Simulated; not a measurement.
Reaction (redistribution): `FC1N[SiH2]1` + `[AlH2][CH]1O[SiH2][SiH2]1` → `F[C@H]1N[Si@@H]1[AlH2]` + `C1O[SiH2][SiH2]1`

Isolated molecules relaxed with PBE0-D4/def2-TZVP; ΔE leaves out vibrations. CBS: MP2 limit from def2 TZ/QZ plus the TZ coupled-cluster correction, frozen cores.

```csv
level,ΔE (eV)
CCSD/def2-TZVPP,-0.14
MP2/CBS(def2),-0.04
```

Question: What does CCSD(T)/CBS give? (Best estimate.)

Answer: The calculation gave: -0.13 eV. The listed levels differ from it by -0.01, 0.09 eV.

Largest T1 diagnostic among the species: 0.015.

The D4 term adds +0.05 eV with B3LYP and +0.02 eV with PBE0; it sums over pairs of atoms, weighted by their polarisabilities, and B3LYP, whose exchange is more repulsive, gets the larger term. From PBE to PBE0 (25 % exact exchange), in def2-TZVPP and without D4, ΔE moves by +0.04 eV.

B3LYP here is the variant with VWN-RPA as its local correlation; programs differ in this.

CCSD(T)/CBS has its own doubt, a few kJ/mol and more with outer-core shells, so smaller differences from it don't rank the levels.

Wall times of runs on species here (8 to 12 atoms): PBE0-D4/def2-TZVPP single point (4 runs), 2.5 to 7 s each; PBE0-D4/def2-TZVP vibrational analysis (3 runs), 98 s to 3.1 min each. They ran on 2 to 4 threads of Arm Neoverse V1 or Intel Xeon 6975P-C (where recorded). Some hosts were shared, so the times are rough. The program was a development build.
